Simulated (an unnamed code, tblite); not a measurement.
Spin states of RhCp(isoprene) (C10H13Rh), formally d⁸, each relaxed with PBE-D4/def2-SVP in the unnamed code. Electronic energies in the gas phase.

In the def2 sets Rh takes a core potential; there is no spin–orbit coupling. The xTB rows come from tblite. LC-ωPBE has ω = 0.4 bohr⁻¹. Correlated methods freeze 10 core orbitals; core or outer-core shells of Rh are correlated, in sets that lack core-valence functions. The rows differ in basis, and correlated rows in double-zeta sets carry the largest basis error. Single mean-field runs in def2-TZVP are fitted with def2-universal-jkfit.

Singlet geometry:

```xyz
24

Rh    0.261    0.083    0.340
C     1.319   -1.850   -0.148
C     1.314   -1.634    1.283
C     2.050   -0.439    1.557
C     2.491    0.101    0.288
C     2.070   -0.793   -0.754
H     0.857   -2.698   -0.668
H     0.839   -2.283    2.028
H     2.247   -0.010    2.546
H     3.091    1.009    0.154
H     2.272   -0.674   -1.825
C    -1.818   -0.222    0.692
C    -1.613    0.447   -0.573
C    -2.054   -0.118   -1.897
C    -0.848    1.671   -0.487
C    -0.383    2.059    0.819
H    -2.195   -1.258    0.651
H    -1.386    0.200   -2.722
H    -2.077   -1.225   -1.869
H    -3.083    0.227   -2.141
H    -0.524    2.178   -1.412
H     0.390    2.843    0.870
H    -2.151    0.340    1.581
H    -1.067    2.049    1.685
```

Triplet geometry:

Cartesian coordinates in Å:
```
Rh -0.6078 -0.1677 -0.1694
C -0.7270 -1.5455 1.7086
C -1.8995 -1.6716 0.8899
C -2.5942 -0.3997 0.9030
C -1.8161 0.5185 1.6653
C -0.6439 -0.1824 2.1368
H 0.0030 -2.3368 1.9174
H -2.2598 -2.5946 0.4193
H -3.5527 -0.1843 0.4146
H -2.0628 1.5688 1.8623
H 0.1489 0.2484 2.7613
C 0.7539 -0.8857 -1.6633
C 1.3598 0.1768 -0.9349
C 2.5608 -0.0487 -0.0500
C 0.7755 1.5155 -1.0140
C 0.0321 2.0723 -2.0531
H 1.1887 -1.8959 -1.6036
H 2.5388 0.6099 0.8414
H 2.6171 -1.1006 0.2945
H 3.4983 0.1747 -0.6054
H 1.0907 2.2025 -0.2078
H -0.3416 3.1027 -1.9729
H 0.1815 -0.6797 -2.5862
H -0.2436 1.5031 -2.9535
```

Run but left out: HF/STO-3G, HF/def2-SVP, HF/def2-TZVP, MP2/def2-SVP, MP2/def2-TZVP (triplet: ⟨S²⟩ 2.34 to 2.55, where a pure state has 2.00).

Only these spin states were relaxed. The triplet has other bonds than the singlet, so the gap mixes isomer and spin.

```
              level  triplet − singlet (kcal/mol)  lowest of these                                                                            remarks
           GFN2-xTB                          36.2          singlet                                                                                  –
   PBE-D4/def2-TZVP                          43.7          singlet                                                                                  –
r2SCAN-D4/def2-TZVP                          41.2          singlet                                                                                  –
  PBE0-D4/def2-TZVP                          42.0          singlet                                                                                  –
  LC-ωPBE/def2-TZVP                          43.1          singlet                                                                                  –
   CCSD(T)/def2-SVP                          45.3          singlet  spin-contaminated (⟨S²⟩ 2.35) (triplet), test for broken spin undecided (singlet)
```

Q: Estimate the rows for GFN1-xTB, r2SCANh-D4/def2-TZVP, BHLYP-D4/def2-TZVP, RPA@PBE/def2-TZVP, CCSD/def2-SVP.

A: 
```
               level  triplet − singlet (kcal/mol)  lowest of these                                                                            remarks
            GFN1-xTB                          35.9          singlet                                                                                  –
r2SCANh-D4/def2-TZVP                          40.2          singlet                                                                                  –
  BHLYP-D4/def2-TZVP                          31.7          singlet                                                                                  –
   RPA@PBE/def2-TZVP                          46.3          singlet                                                                                  –
       CCSD/def2-SVP                          40.9          singlet  spin-contaminated (⟨S²⟩ 2.35) (triplet), test for broken spin undecided (singlet)
```

The xTB methods have no spin-polarisation term.

Q: How do the metal–ligand distances follow the spin state?

A: 
| state | donor atoms | mean metal–ligand distance (Å) | range (Å) | Mulliken spin on the metal (PBE0) |
| --- | --- | --- | --- | --- |
| singlet | 9 | 2.190 | 2.11–2.29 | 0 |
| triplet | 8 | 2.260 | 2.14–2.34 | 1.14 |

⟨S²⟩ at PBE0-D4/def2-TZVP: singlet 0.00 (pure 0.00), triplet 2.04 (pure 2.00).

Timing (inputs of 24 atoms, on AMD EPYC 7R13), for example: BHLYP-D4/def2-TZVP single point in the unnamed code (2 runs), 2.2 to 3.3 s each on one NVIDIA H100 GPU, with 2 threads; PBE0-D4/def2-TZVP single point in the unnamed code (2 runs), 2.8 to 3.2 s each on one NVIDIA H100 GPU, with 2 threads; LC-wPBE/def2-TZVP single point in the unnamed code (2 runs), 3.4 to 3.5 s each on one NVIDIA H100 GPU, with 2 threads; r2SCANh-D4/def2-TZVP single point in the unnamed code (2 runs), 2.7 to 4.2 s each on one NVIDIA H100 GPU, with 2 threads; PBE-D4/def2-SVP relaxation in the unnamed code (2 runs), 8 to 31 s each on one NVIDIA H100 GPU, with 2 threads. The hosts and some GPUs were shared with other jobs. The unnamed code was a development build.
